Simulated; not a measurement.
Input:

Input:
```yaml
crystal:
  periodic: [false, false, false]
  atoms:
    - {symbol: N, position_ang: [0.17179256, 0.21719815, 0.17938509]}
    - {symbol: H, position_ang: [-0.29166902, -0.45401269, 0.77957238]}
    - {symbol: H, position_ang: [-0.53335689, 0.68929411, -0.37327670]}
    - {symbol: H, position_ang: [0.78301799, -0.28839223, -0.45016018]}
    - {symbol: H, position_ang: [-1.16053999, -1.46727622, -1.21183115]}
basis:
  gaussian:
    orbitals: cc-pVQZ
magnetization: {spin_polarized: true, initial_magnetization: 1}
correlation: {method: ccsd_t, electrons: outside_noble_gas}
```

Question: What final total energy does it print?

Answer: -56.99196 Eh (CCSD(T)/cc-pVQZ). The basis has 175 functions.
